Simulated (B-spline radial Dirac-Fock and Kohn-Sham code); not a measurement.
# Scattering functions of Rf⁶¹⁺

System: Rf⁶¹⁺ in the configuration [Kr] 4d7 (predicted ground configuration).

Input of the calculation (task.json; shells as n, l, electrons):

```json
{"items": [{
  "Z": 104,
  "q": 61,
  "cfg": [[1, 0, 2], [2, 0, 2], [2, 1, 6], [3, 0, 2], [3, 1, 6], [3, 2, 10], [4, 0, 2], [4, 1, 6], [4, 2, 7]],
  "A": 267,
  "rrms": 5.9532,
  "do": ["scatter"],
  "s": [0.0, 0.04, 0.05, 0.07, 0.08, 0.11, 0.14, 0.18, 0.22, 0.29, 0.37, 0.47, 0.6, 0.77, 0.98, 1.26, 1.61, 2.06, 2.63, 3.36, 4.3, 5.5, 7.03],
  "pz": [0, 0.1, 0.2, 0.3, 0.4, 0.5, 0.6, 0.8, 1.0, 1.2, 1.4, 1.6, 1.8, 2.0, 2.5, 3.0, 4.0, 5.0, 7.0, 10.0, 15.0, 20.0, 30.0, 40.0, 60.0, 100.0],
  "hv_scatter": [1000, 8047.8, 20000, 30000, 50000, 100000, 200000, 500000]
}]}
```

Launch: `python xray_run.py task.json out`

Level of theory: Dirac-Fock densities; a radial B-spline solver. f₀ is the Fourier transform of the spherical electron density, S the Waller-Hartree incoherent function, and s = sin θ/λ. The electron scattering factor follows from the Mott-Bethe formula f_e = 0.023934 Å⁻¹·(Z − f₀)/s².

| s (Å⁻¹) | f₀ | S | f_e (Å) |
| --- | --- | --- | --- |
| 0 | 43.000 | 0.000 | – |
| 0.04 | 42.983 | 0.015 | 912.744 |
| 0.05 | 42.973 | 0.023 | 584.250 |
| 0.07 | 42.947 | 0.046 | 298.214 |
| 0.08 | 42.930 | 0.060 | 228.381 |
| 0.11 | 42.869 | 0.113 | 120.919 |
| 0.14 | 42.787 | 0.182 | 74.748 |
| 0.18 | 42.649 | 0.300 | 45.320 |
| 0.22 | 42.478 | 0.445 | 30.423 |
| 0.29 | 42.100 | 0.765 | 17.616 |
| 0.37 | 41.550 | 1.224 | 10.918 |
| 0.47 | 40.699 | 1.923 | 6.858 |
| 0.6 | 39.353 | 3.001 | 4.298 |
| 0.77 | 37.263 | 4.614 | 2.694 |
| 0.98 | 34.337 | 6.762 | 1.736 |
| 1.26 | 30.232 | 9.626 | 1.112 |
| 1.61 | 25.417 | 12.945 | 0.726 |
| 2.06 | 20.505 | 16.710 | 0.471 |
| 2.63 | 16.443 | 20.739 | 0.303 |
| 3.36 | 13.259 | 24.672 | 0.192 |
| 4.3 | 10.137 | 28.246 | 0.121 |
| 5.5 | 7.148 | 31.595 | 0.077 |
| 7.03 | 5.272 | 34.673 | 0.048 |

f₀ starts at the number of electrons, 43, and has fallen to half at s ≈ 1.97 Å⁻¹. The sum of ⟨r²⟩ over the electrons is 1.478 bohr². For an ion f_e diverges as s goes to zero, because of the net charge.
